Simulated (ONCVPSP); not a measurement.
Building the ONCV potential for Pd (PBE, scalar-relativistic).

The input file (ONCVPSP 4.0.1):

```
# ATOM AND REFERENCE CONFIGURATION
# atsym  z   nc   nv     iexc    psfile
  Pd 46.00    6    3        4      upf
#
#   n    l    f
    1    0    2.00
    2    0    2.00
    2    1    6.00
    3    0    2.00
    3    1    6.00
    3    2   10.00
    4    0    2.00
    4    1    6.00
    4    2    7.00
#
# PSEUDOPOTENTIAL AND OPTIMIZATION
# lmax
    3
#
#   l,   rc,      ep,       ncon, nbas, qcut
    0    1.55    0.00    3    7    9.00
    1    1.15    0.00    4    9    6.10
    2    1.20    0.00    5    9    8.70
    3    1.35    0.04    4    7    8.90
#
# LOCAL POTENTIAL
# lloc, lpopt,  rc(5),   dvloc0
    4    5    1.05    4.00
#
# VANDERBILT-KLEINMAN-BYLANDER PROJECTORs
# l, nproj, debl
    0    1    2.20
    1    2    2.20
    2    2    1.50
    3    2    3.30
#
# MODEL CORE CHARGE
# icmod, fcfact, rcfact
    3    2.25    1.35
#
# LOG DERIVATIVE ANALYSIS
# epsh1, epsh2, depsh
   -6.00    5.00    0.04
#
# OUTPUT GRID
# rlmax, drl
    6.00    0.01
#
# TEST CONFIGURATIONS
# ncnf
    4
# nvcnf
#   n    l    f
    3
    4    0    2.00
    4    1    6.00
    4    2   10.00
#
    3
    4    0    2.00
    4    1    6.00
    4    2    9.00
#
    3
    4    0    2.00
    4    1    6.00
    4    2    8.00
#
    4
    4    0    2.00
    4    1    6.00
    4    2    8.00
    5    0    1.00
#
```

Command:

```bash
oncvpsp.x < Pd.dat > Pd.out
```

The program printed (shortened: citation, most of the input echo, consistency checks and plot data are left out):

```
ONCVPSP  (Optimized Norm-Conservinng Vanderbilt PSeudopotential)
scalar-relativistic version 4.0.1

#   n    l    f        energy (Ha)
    1    0    2.00    -8.8962808E+02
    2    0    2.00    -1.3120372E+02
    2    1    6.00    -1.1778718E+02
    3    0    2.00    -2.4909284E+01
    3    1    6.00    -2.0499565E+01
    3    2   10.00    -1.3498102E+01
    4    0    2.00    -4.6332159E+00
    4    1    6.00    -3.3603994E+00
    4    2    7.00    -1.5302007E+00

Reference configufation results
  iterations    20
  all-electron total energy (Ha)   -5.04352864D+03

Begin loop to  construct optimized pseudo wave functions
and semi-local pseudopoentials for all angular momenta

Calculating optimized projector #   1

 for l=   0

    Fraction of norm inside rc  0.956912
    Optimizing pswf for qcut=   8.99 a_B^-1,  ecut=  40.44 Ha
    Residual kinetic energy error=  3.74D-07 Ha

    Energy error per electron        Cutoff
         Ha          eV             Ha
         0.01000     0.27211       20.48
         0.00100     0.02721       26.56
         0.00010     0.00272       31.31
         0.00001     0.00027       35.06

WARNING wellstate: negative energy specified for n= 5 l=  1
WARNING scattering state with energy  0.25000000
WARNING will be used for the first projector

   Wellstate for l =  1  n =  6
     eigenvalue =   0.2500
     asymptotic potential =   0.7500
     half-point radius =  2.6371

Calculating optimized projector #   1

 for l=   1

    Fraction of norm inside rc  0.673102
    Optimizing pswf for qcut=   6.08 a_B^-1,  ecut=  18.50 Ha
    Residual kinetic energy error=  6.42D-03 Ha

    Energy error per electron        Cutoff
         Ha          eV             Ha
         0.01000     0.27211       13.91
         0.00100     0.02721      135.29
         0.00010     0.00272      208.12
         0.00001     0.00027      270.41

Calculating optimized projector #   2

 for l=   1

    Fraction of norm inside rc  0.023427
    Optimizing pswf for qcut=   6.08 a_B^-1,  ecut=  18.50 Ha
    Residual kinetic energy error=  7.67D-04 Ha

    Energy error per electron        Cutoff
         Ha          eV             Ha
         0.01000     0.27211       10.50
         0.00100     0.02721       15.11
         0.00010     0.00272       52.74
         0.00001     0.00027      144.29

WARNING wellstate: negative energy specified for n= 5 l=  2
WARNING scattering state with energy  0.25000000
WARNING will be used for the first projector

   Wellstate for l =  2  n =  6
     eigenvalue =   0.2500
     asymptotic potential =   0.7500
     half-point radius =  4.4011

Calculating optimized projector #   1

 for l=   2

    Fraction of norm inside rc  0.481950
    Optimizing pswf for qcut=   8.72 a_B^-1,  ecut=  37.98 Ha
    Residual kinetic energy error=  1.71D-04 Ha

    Energy error per electron        Cutoff
         Ha          eV             Ha
         0.01000     0.27211       25.00
         0.00100     0.02721       32.73
         0.00010     0.00272       40.15
         0.00001     0.00027      159.18

Calculating optimized projector #   2

 for l=   2

    Fraction of norm inside rc  0.039796
    Optimizing pswf for qcut=   8.72 a_B^-1,  ecut=  37.98 Ha
    Residual kinetic energy error=  9.35D-05 Ha

    Energy error per electron        Cutoff
         Ha          eV             Ha
         0.01000     0.27211       19.39
         0.00100     0.02721       28.47
         0.00010     0.00272       37.67
         0.00001     0.00027      109.99

   Wellstate for l =  3  n =  5
     eigenvalue =   0.0400
     asymptotic potential =   0.5400
     half-point radius =  6.1915

   Wellstate for l =  3  n =  6
     eigenvalue =   3.3400
     asymptotic potential =   3.8400
     half-point radius =  2.5656

Calculating optimized projector #   1

 for l=   3

    Fraction of norm inside rc  0.062535
    Optimizing pswf for qcut=   8.89 a_B^-1,  ecut=  39.56 Ha
    Residual kinetic energy error=  3.76D-04 Ha

    Energy error per electron        Cutoff
         Ha          eV             Ha
         0.01000     0.27211       25.73
         0.00100     0.02721       35.58
         0.00010     0.00272       69.52
         0.00001     0.00027      109.23

Calculating optimized projector #   2

 for l=   3

    Fraction of norm inside rc  0.072304
    Optimizing pswf for qcut=   8.89 a_B^-1,  ecut=  39.56 Ha
    Residual kinetic energy error=  9.42D-03 Ha

    Energy error per electron        Cutoff
         Ha          eV             Ha
         0.01000     0.27211       39.23
         0.00100     0.02721       69.90
         0.00010     0.00272      127.24
         0.00001     0.00027      144.97

Construct Vanderbilt / Kleinmman-Bylander projectors

B matrix Hermiticity error, ll=   1
   1   2   -3.5796E-04

  Orthonormal projector coefficients  9.6589E+00  3.5150E+00

B matrix Hermiticity error, ll=   2
   1   2   -1.4811E-04

  Orthonormal projector coefficients  5.1972E+00  6.3406E-01

B matrix Hermiticity error, ll=   3
   1   2    8.6931E-05

  Orthonormal projector coefficients -9.6660E+00 -2.9233E+00

Model core correction analysis
  based on d2Exc/dn_idn_j

d2excae - all-electron derivatives

   -3.508218D-02   -3.160962D-02   -2.204016D-02
   -3.160978D-02   -2.978732D-02   -2.286089D-02
   -2.204035D-02   -2.286094D-02   -2.285691D-02

d2excps - pseudofunction derivatives with no core correction

   -4.204722D-02   -3.502282D-02   -2.351016D-02
   -3.502384D-02   -3.236623D-02   -2.446723D-02
   -2.351058D-02   -2.446732D-02   -2.391244D-02

rms 2nd derivative error    3.145821E-03

rmatch, rhocmatch    0.6323   22.8040

Teter function model core charge with specified parameters

d2excps - pseudofunction derivatives with core correction

   -3.426284D-02   -3.096543D-02   -2.202614D-02
   -3.096552D-02   -2.977616D-02   -2.338842D-02
   -2.202626D-02   -2.338846D-02   -2.340714D-02

rms 2nd derivative error    5.122070E-04

Pseudoatom total energy -125.881052

Diagnostic tests using Vanderbilt-Kleinman-Bylander pseudopotentials
  1 or more projectors used as specified by nproj input data

   l    rcore       rmatch      e in        delta e   norm test  slope test

   0   1.5509790   1.5980701  -4.6332159   0.0000018   1.0000046   0.9999905

   1   1.1500240   1.1849412  -3.3603994  -0.0000349   1.0001809   1.0002229
   1   1.1500240   1.1849412   0.2500000   0.0000190   1.0005497   1.0005497

   2   1.2063983   1.2430272  -1.5302007   0.0000156   1.0001304   1.0001720
   2   1.2063983   1.2430272   0.2500000   0.0000286   1.0003429   1.0003429

   3   1.3516130   1.3926509   0.0400000   0.0000495   1.0001069   1.0001069
   3   1.3516130   1.3926509   3.3400000  -0.0000026   1.0003626   1.0003626

 Testing for bound ghosts
   n   l    E NL Schr. Eq   E Basis Diag.   E Cutoff

   1   0       -4.633214       -4.633149     53.60

   2   1       -3.360434       -3.360127    298.67

   3   2       -1.530185       -1.523703    304.02

       3                       -0.107558    160.86  WARNING - GHOST(-)

 Testing for highly-localized positive-energy ghosts
       l    <radius>/rc     E Basis Diag.   E Cutoff

Test configuration 0

   n   l     f        eae           eps        diff
   1   0  2.0000 -889.62807648
   2   0  2.0000 -131.20372247
   2   1  6.0000 -117.78718183
   3   0  2.0000  -24.90928428
   3   1  6.0000  -20.49956545
   3   2 10.0000  -13.49810210
   4   0  2.0000   -4.63321593   -4.63321418    1.75D-06
   4   1  6.0000   -3.36039945   -3.36043433   -3.49D-05
   4   2  7.0000   -1.53020069   -1.53018514    1.56D-05

    Total energies and differences
      AE_ref= -5.04352864D+03  AE_tst= -5.04352864D+03  dif=  0.00D+00
      PS_ref= -1.25881052D+02  PS_tst= -1.25881052D+02  dif=  1.42D-14
      PSP excitation error= -1.42D-14

Test configuration 1

psatom: WARNING lschvkbb convergence error n,l,iter=   3   2  51
ea(ii),et,emin,emax -2.017951E-01 -1.816156E-01 -1.816156E-01 -1.816156E-01
run_config: WARNING for fully non-local PS atom, stg. 1
 WARNING no output for configuration 2

Test configuration 2

   n   l     f        eae           eps        diff
   1   0  2.0000 -888.51456186
   2   0  2.0000 -130.08003669
   2   1  6.0000 -116.66409995
   3   0  2.0000  -23.79386541
   3   1  6.0000  -19.38414227
   3   2 10.0000  -12.38120523
   4   0  2.0000   -3.55297633   -3.55338145   -4.05D-04
   4   1  6.0000   -2.29556440   -2.29595942   -3.95D-04
   4   2  9.0000   -0.53705891   -0.53702678    3.21D-05

    Total energies and differences
      AE_ref= -5.04352864D+03  AE_tst= -5.04555641D+03  dif= -2.03D+00
      PS_ref= -1.25881052D+02  PS_tst= -1.27909028D+02  dif= -2.03D+00
      PSP excitation error=  2.14D-04

Test configuration 3

   n   l     f        eae           eps        diff
   1   0  2.0000 -889.03136842
   2   0  2.0000 -130.60102612
   2   1  6.0000 -117.18479811
   3   0  2.0000  -24.31259753
   3   1  6.0000  -19.90287743
   3   2 10.0000  -12.90042856
   4   0  2.0000   -4.06011143   -4.06030090   -1.89D-04
   4   1  6.0000   -2.79643687   -2.79672768   -2.91D-04
   4   2  8.0000   -1.00419901   -1.00424371   -4.47D-05

    Total energies and differences
      AE_ref= -5.04352864D+03  AE_tst= -5.04479134D+03  dif= -1.26D+00
      PS_ref= -1.25881052D+02  PS_tst= -1.27143905D+02  dif= -1.26D+00
      PSP excitation error=  1.56D-04

Test configuration 4

   n   l     f        eae           eps        diff
   1   0  2.0000 -888.67833304
   2   0  2.0000 -130.25294607
   2   1  6.0000 -116.83643350
   3   0  2.0000  -23.96372336
   3   1  6.0000  -19.55402026
   3   2 10.0000  -12.55189746
   4   0  2.0000   -3.71002347   -3.68780893    2.22D-02
   4   1  6.0000   -2.44614458   -2.42650520    1.96D-02
   4   2  8.0000   -0.66044001   -0.64486307    1.56D-02
   5   0  1.0000   -0.45763772   -0.48410333   -2.65D-02

    Total energies and differences
      AE_ref= -5.04352864D+03  AE_tst= -5.04539012D+03  dif= -1.86D+00
      PS_ref= -1.25881052D+02  PS_tst= -1.27777971D+02  dif= -1.90D+00
      PSP excitation error=  3.54D-02
```

The run took about 5.9 s on one core of a shared server CPU.
